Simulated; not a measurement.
Calculated with an electronic-structure code (gas phase, PBE0-D4/def2-TZVP geometries, no zero-point term in ΔE). CCSD(T)/CBS adds triple-zeta CCSD(T) − MP2 to the extrapolated MP2 energy (def2 sets, frozen cores). This one scheme is used for every species. Functionals use def2-TZVPP. Each species was taken in one conformer, which may not be the lowest.

Reaction (ligand exchange at a B–N bond): `BN[SiH](F)F` + `C=C=N` → `BN=C=C` + `N[SiH](F)F`

| level | ΔE (kcal/mol) |
| --- | --- |
| PBE0-D4 | 0.5 |
| BHLYP | 0.7 |
| RPA@PBE/def2-TZVPP | 4.6 |
| SCS-MP2/def2-QZVPP | 2.5 |

(1) What does CCSD(T)/CBS give? (An estimate is asked.)

Largest T1 diagnostic among the species: 0.017.

Answers

(1) The program gave: +2.5 kcal/mol. The listed levels differ from it by -2.0, -1.8, 2.1, 0.0 kcal/mol.

Leaving LDA and LC-ωPBE aside and taking each functional with its dispersion term where it has one, the values, not all of them listed here, spread over 3.4 kcal/mol, from BLYP-D4 to ωB97X-V. LDA lies −1.2 kcal/mol from PBE without D4. From BLYP to BHLYP (50 % exact exchange), in def2-TZVPP and without D4, ΔE moves by +2.0 kcal/mol. At CCSD(T), def2-SVP lies +0.8 kcal/mol from the extrapolated value and def2-TZVPP +0.6 kcal/mol.

CCSD(T)/CBS has its own doubt, a few kJ/mol and more with outer-core shells, so smaller differences from it don't rank the levels.

Wall-clock times of runs on species here (6 to 9 atoms): BLYP-D4/def2-TZVPP single point (4 runs), 0.5 to 2.7 s each; PBE0-D4/def2-TZVP vibrational analysis (4 runs), 15 s to 2.2 min each. They ran on 2 to 4 threads of various AMD EPYC, Arm Neoverse and Intel Xeon processors. The hosts were shared, and the program was a development build.
